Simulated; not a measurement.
Gas-phase electronic energies from the program, PBE0-D4/def2-TZVP geometries. CCSD(T)/CBS adds triple-zeta CCSD(T) − MP2 to the extrapolated MP2 energy (def2 sets, frozen cores). Double bonds are as drawn, so ΔE can hold a change between cis and trans. Functionals use def2-TZVPP. For Ge outer-core shells are correlated without core-valence functions, which leaves a few kJ/mol of doubt a bond. Scalar relativity is left out up to krypton. Each species was taken in one conformer, which may not be the lowest.

`[CH3][GeH]([F])[CH2]F` + `B/C=C(/C)F` → `[BH2][GeH]([CH3])[F]` + `C/C(F)=C/CF`  (formal exchange of groups at a Ge–C bond)

```tsv
species	ωB97X-V energy (Eh)
`[CH3][GeH]([F])[CH2]F`	-2356.39095
`B/C=C(/C)F`	-242.61005
`[BH2][GeH]([CH3])[F]`	-2243.24723
`C/C(F)=C/CF`	-355.73435
```

(1) Work out ΔE.

Largest T1 diagnostic among the species: 0.012.

Results:

(1) ΔE = (-2243.24723) + (-355.73435) − (-2356.39095) − (-242.61005) = 0.01942 Eh = +51.0 kJ/mol. CCSD(T)/CBS gives +48.7 kJ/mol.

Wall-clock times of runs on species here (10 to 12 atoms): PBE0-D4/def2-TZVPP single point (4 runs), 2.9 to 4.2 s each; CCSD(T)/def2-TZVPP single point (4 runs), 2.5 to 6.8 min each. They ran on 4 threads of Arm Neoverse N1 or Arm Neoverse V1. The hosts were shared, and the program was a development build.
